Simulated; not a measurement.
The curium ion Cm2+, 94 electrons, occupied as [Rn] 5f8.

Calculated with a radial shooting solver on a logarithmic mesh with Libxc functionals: Dirac Kohn-Sham, LDA (Slater exchange, Perdew-Wang correlation), spin-unpolarised, spherical densities, finite nucleus; open shells are shared between the two j in proportion to 2j + 1; Fermi nuclear charge, rms radius 5.8153 fm.

Energy parts (eV):
total: -852353.22
kinetic: 1067367.20
electron-nucleus: -2221005.22
Hartree: 314959.81
exchange-correlation: -13675.02

Orbitals (lengths in bohr, moments of r in powers of bohr; <r^-3> diverges for s and p1/2; r(90%) holds 90 % of the orbital's charge):
orbital     occ.  eigenvalue (eV)  <r^-3>  r(90%)      <r^2>       <r^4>
1s1/2          2        -128278.6       -  0.0238  0.0002322   1.564e-07
2s1/2          2        -24365.96       -  0.0840   0.003394  0.00002073
2p1/2          2        -23567.94       -  0.0725   0.002311  0.00001165
2p3/2          4        -18833.76   41270  0.0868   0.003470  0.00002370
3s1/2          2        -6243.622       -   0.204    0.02199   0.0007360
3p1/2          2        -5871.714       -   0.196    0.01963   0.0006171
3p3/2          4        -4768.887   10430   0.223    0.02570    0.001034
3d3/2          4        -4174.482    1865   0.199    0.01917   0.0006464
3d5/2          6        -3956.057    1398   0.206    0.02077   0.0007472
4s1/2          2        -1638.234       -   0.428     0.1010     0.01463
4p1/2          2        -1466.990       -   0.430     0.1001     0.01468
4p3/2          4        -1173.052    2816   0.482     0.1267     0.02334
4d3/2          4        -899.2625   477.5   0.487     0.1246     0.02385
4d5/2          6        -845.9793   347.7   0.502     0.1329     0.02702
4f5/2          6        -485.0723   88.21   0.502     0.1233     0.02671
4f7/2          8        -470.6832   82.07   0.509     0.1272     0.02835
5s1/2          2        -380.5049       -   0.866     0.4217      0.2490
5p1/2          2        -311.4207       -   0.903     0.4530      0.2923
5p3/2          4        -237.8127   701.5    1.02     0.5748      0.4717
5d3/2          4        -136.1545   100.1    1.15     0.7114      0.7636
5d5/2          6        -125.2034   71.61    1.19     0.7632      0.8812
5f5/2    3.42857         -17.6956   8.601    2.04      1.944       8.529
5f7/2    4.57143         -16.3736   7.696    2.13      2.099       10.16
6s1/2          2         -66.3898       -    1.94      2.067       6.170
6p1/2          2         -46.2170       -    2.19      2.595       10.06
6p3/2          4         -34.7224   102.7    2.57      3.554       19.02

The highest occupied level is 5f7/2 at -16.374 eV. Summed over all electrons, <r^2> = 55.65 bohr^2, which gives a Langevin (diamagnetic) susceptibility term of -44.1 x 10^-6 cm^3/mol. The electron density at the nucleus is 8.632e+06 e/bohr^3. For comparison, the ionisation energy in NIST's Atomic Spectra Database is 20.1 eV (semi-empirical). In exact Kohn-Sham theory the highest level is minus the ionisation energy, but local and semilocal functionals leave it too shallow, through self-interaction and a potential that decays too fast; potentials with the right tail come closer. The density falls to 0.001 e/bohr^3 at r = 3.68 bohr.

Beside tabulated values, note that spin-unpolarised runs miss the spin-polarisation part of the exchange energy of open shells.

The calculation behind this needed 0.13 s of wall time on one thread (processor not recorded).
